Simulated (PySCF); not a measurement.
rhodium atom (Rh), quartet (core potentials on Rh); B3LYP/def2-SVP, ddCOSMO(n-hexane) run with PySCF.

Here is a job for PySCF.
```python
from pyscf import gto, scf, dft, solvent

mol = gto.M(
    atom='''
Rh    0.000000    0.000000    0.000000
''',
    basis='def2-svp',
    ecp={'Rh': 'def2-svp'},
    charge=0,
    spin=3,
    verbose=3,
)

mf = dft.UKS(mol)
mf.xc = 'b3lyp'
mf = mf.ddCOSMO()
mf.with_solvent.eps = 1.8819
mf.kernel()
mf.analyze()
```

**Question.** Write the output that PySCF gives for this input, abridged.

**Answer.** 
```
converged SCF energy = -110.504861963755  <S^2> = 3.7506372  2S+1 = 4.0003186
**** MO energy ****
                             alpha | beta                alpha | beta
MO #1   energy= -3.24152895097239  | -3.17008630435982  occ= 1 | 1
MO #2   energy= -1.99494354713573  | -1.91725180318448  occ= 1 | 1
MO #3   energy= -1.99493539249398  | -1.91724432116885  occ= 1 | 1
MO #4   energy= -1.99491288063322  | -1.91723754353549  occ= 1 | 1
MO #5   energy= -0.275727133043017 | -0.212632958584288 occ= 1 | 1
MO #6   energy= -0.275722321346613 | -0.212624200365656 occ= 1 | 1
MO #7   energy= -0.247245525780393 | -0.212596066788278 occ= 1 | 1
MO #8   energy= -0.247241869744768 | -0.0897316593074384 occ= 1 | 0
MO #9   energy= -0.247236695288835 | -0.0768648652557337 occ= 1 | 0
MO #10  energy= -0.166826621346831 | -0.0768497638727261 occ= 1 | 0
MO #11  energy= -0.00100885607498569 | 0.0166301205138313 occ= 0 | 0
MO #12  energy= -0.00100809270140249 | 0.0166382523800363 occ= 0 | 0
MO #13  energy= -0.00100583797381047 | 0.0166451206801325 occ= 0 | 0
MO #14  energy= 0.108856188678176  | 0.127435737270472  occ= 0 | 0
MO #15  energy= 0.297431091862846  | 0.330871078460759  occ= 0 | 0
MO #16  energy= 0.297433242996335  | 0.330875326235913  occ= 0 | 0
MO #17  energy= 0.297440093635362  | 0.330880198734384  occ= 0 | 0
MO #18  energy= 0.363096699174822  | 0.387245581729823  occ= 0 | 0

Dipole moment(X, Y, Z, Debye):  0.00000, -0.00000,  0.00000
```
